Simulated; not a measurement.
Reactions of `[AlH2][CH2][SiH3]`.

Gas-phase electronic energies from the program, PBE0-D4/def2-TZVP geometries. CBS: MP2 limit from def2 TZ/QZ plus the TZ coupled-cluster correction, frozen cores. This one scheme is used for every species. DFT in def2-TZVPP. For Br outer-core shells are correlated without core-valence functions, which leaves a few kJ/mol of doubt a bond. Scalar relativity is left out up to krypton. Each species was taken in one conformer, which may not be the lowest.

```json
{"reaction": "`[AlH2][CH2][SiH3]` + `C[Si](O)(O)Br` → `C[Si](O)(Br)O[SiH3]` + `[CH3][AlH2]`", "HF/CBS(def2) (kJ/mol)": "-115", "PBE-D4 (kJ/mol)": "-80", "ωB97X-V (kJ/mol)": "-94", "CCSD(T)/CBS(def2) (kJ/mol)": "-95"}
{"reaction": "`[AlH2][CH2][SiH3]` + `[OH][AlH2]` → `[AlH2][O]C[SiH3]` + `[AlH3]`", "HF/CBS(def2) (kJ/mol)": "115", "PBE-D4 (kJ/mol)": "127", "ωB97X-V (kJ/mol)": "123", "CCSD(T)/CBS(def2) (kJ/mol)": "134"}
{"reaction": "`[AlH2][CH2][SiH3]` + `OC(O)(O)F` → `OC(O)(F)O[SiH3]` + `[CH3][AlH2]`", "HF/CBS(def2) (kJ/mol)": "-92", "PBE-D4 (kJ/mol)": "-63", "ωB97X-V (kJ/mol)": "-76", "CCSD(T)/CBS(def2) (kJ/mol)": "-75"}
{"reaction": "`[AlH2][CH2][SiH3]` + NH₃ → `[NH2][AlH2]` + `C[SiH3]`", "HF/CBS(def2) (kJ/mol)": "-100", "PBE-D4 (kJ/mol)": "-85", "ωB97X-V (kJ/mol)": "-90", "CCSD(T)/CBS(def2) (kJ/mol)": "-88"}
{"reaction": "`[AlH2][CH2][SiH3]` + `NB(O)F` → `OB(F)[NH][AlH2]` + `C[SiH3]`", "HF/CBS(def2) (kJ/mol)": "-103", "PBE-D4 (kJ/mol)": "-88", "ωB97X-V (kJ/mol)": "-95", "CCSD(T)/CBS(def2) (kJ/mol)": "-94"}
{"reaction": "`[AlH2][CH2][SiH3]` + `COB[SiH3]` → `CO[B]([AlH2])[SiH3]` + `C[SiH3]`", "HF/CBS(def2) (kJ/mol)": "59", "PBE-D4 (kJ/mol)": "36", "ωB97X-V (kJ/mol)": "49", "CCSD(T)/CBS(def2) (kJ/mol)": "51"}
```

Largest T1 diagnostic: 0.015, for `CO[B]([AlH2])[SiH3]`.

Wall-clock times of runs on species here (4 to 13 atoms): PBE-D4/def2-TZVPP single point (16 runs), 0.4 to 17 s each on 2 to 4 threads, plus one NVIDIA H100 GPU for one of the runs; PBE0-D4/def2-TZVP vibrational analysis (13 runs), 6 s to 3.6 min each on 2 to 4 threads, plus one NVIDIA H100 GPU for one of the runs. They ran on various AMD EPYC, Arm Neoverse and Intel Xeon processors (where recorded). Some hosts and some GPUs were shared, so the times are rough. The program was a development build.
